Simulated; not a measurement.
All-electron atom: the nitrogen ion N2+ in 1s1.75 2s2 2p1.25 (fractional occupations, a model configuration).

All-electron calculation, non-relativistic Kohn-Sham, TPSS, spin-unpolarised, spherical densities, point nucleus; meta-GGA in the generalised Kohn-Sham scheme. Program: a radial shooting solver on a logarithmic mesh with Libxc functionals.

Energy parts (eV):
total: -1341.293
kinetic: 1338.059
electron-nucleus: -2997.604
Hartree: 463.557
exchange-correlation: -145.306

Orbitals (lengths in bohr, moments of r in powers of bohr; <r^-3> diverges for s and p1/2; r(max) is where P^2 peaks):
orbital,occ.,eigenvalue (eV),r(max),<r^-3>,<r^4>,<r>
1s,1.75,-441.0440,0.1475,-,0.01245,0.2262
2s,2,-51.0942,0.9343,-,4.266,1.144
2p,1.25,-38.9791,0.8292,5.106,4.757,1.106

The highest occupied level is 2p at -38.979 eV. The density falls to 0.001 e/bohr^3 at r = 2.67 bohr. The electron density at the nucleus is 189.1 e/bohr^3. Summed over all electrons, <r^2> = 5.111 bohr^2, which gives a Langevin (diamagnetic) susceptibility term of -4.05 x 10^-6 cm^3/mol.

Run time: the calculation behind this took 0.09 s (wall time) on one thread (processor not recorded).
